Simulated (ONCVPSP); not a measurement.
# Pseudopotential generation for iridium: ONCV, LDA (Perdew-Wang 92), scalar-relativistic.

ONCVPSP 4.0.1 input, shortened (lines: element, Z, core and valence counts, functional; n l f; lmax; l rc ep ncon nbas qcut; lloc lpopt rc5 dvloc0; l nproj debl; icmod fcfact rcfact), LDA (Perdew-Wang 92), scalar-relativistic:

```
  Ir 77.00   12    2  -001012      upf
    1    0    2.00
    2    0    2.00
    2    1    6.00
    3    0    2.00
    3    1    6.00
    3    2   10.00
    4    0    2.00
    4    1    6.00
    4    2   10.00
    4    3   14.00
    5    0    2.00
    5    1    6.00
    5    2    7.00
    6    0    2.00
    2
    0    2.40    0.00    4    8    3.30
    1    2.35    0.41    4    7    3.10
    2    1.40    0.00    4    9    5.90
    4    1    0.90    3.00
    0    1    2.50
    1    2    2.40
    2    2    2.00
    1    0.45    0.00
```

All-electron outer shells of the reference configuration (LDA (PZ), scalar-relativistic, ld1.x):

```tsv
shell	level (eV)	outermost node (bohr)	outermost maximum (bohr)
5p	-54.92	0.54	1.01
5d	-7.36	0.59	1.31
6s	-6.59	1.17	2.38
```

(1) Does this generation succeed?

Answers

(1) No. ONCVPSP 4.0.1 stopped with "ERROR pspot: first pseudo wave function has node, program will stop": the optimised pseudo-wave of the first projector has a node, so the radial equation cannot be inverted for a potential. It happened in the s channel.

Time and hardware: the ONCVPSP run behind this lasted 0.3 s of wall time on one thread (processor not recorded).
